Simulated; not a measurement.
Reaction (formal exchange of groups at the Si–Si bond): `C[SiH](O)[SiH2]O` + `SC1=NC1` → `O[SiH2]C1=NC1` + `C[SiH](O)S`

Isolated molecules relaxed with PBE0-D4/def2-TZVP; ΔE leaves out vibrations. CCSD(T)/CBS is the MP2 limit (def2-TZVPP, def2-QZVPP) plus CCSD(T) − MP2 in def2-TZVPP, frozen cores. DFT in def2-TZVPP. One conformer a species, not always the lowest.

CCSD(T)/CBS gives -1.39 eV.

(1) Another level gave -1.40 eV. Which?
A. CCSD/def2-TZVPP
B. PBE0/def2-TZVPP
C. PBE/def2-TZVPP
D. r2SCAN-D4/def2-TZVPP

Largest T1 diagnostic among the species: 0.013.

Answers

(1) A. CCSD/def2-TZVPP -1.40, r2SCAN-D4 -1.26, PBE -1.11, PBE0 -1.21 eV.

From PBE to PBE0 (25 % exact exchange), in def2-TZVPP and without D4, ΔE moves by −0.10 eV. In def2-TZVPP, CCSD(T) changes the Hartree–Fock value by +0.14 eV (the triples alone add +0.03 eV) and MP2 changes it by +0.08 eV.

CCSD(T)/CBS has its own doubt, a few kJ/mol and more with outer-core shells, so smaller differences from it don't rank the levels.

Wall-clock times of runs on species here: PBE0-D4/def2-TZVP vibrational analysis (2 runs), 66 s to 2.5 min each. They ran on 2 threads of AMD EPYC 7B13 or Arm Neoverse V2. Shared hosts; development build.
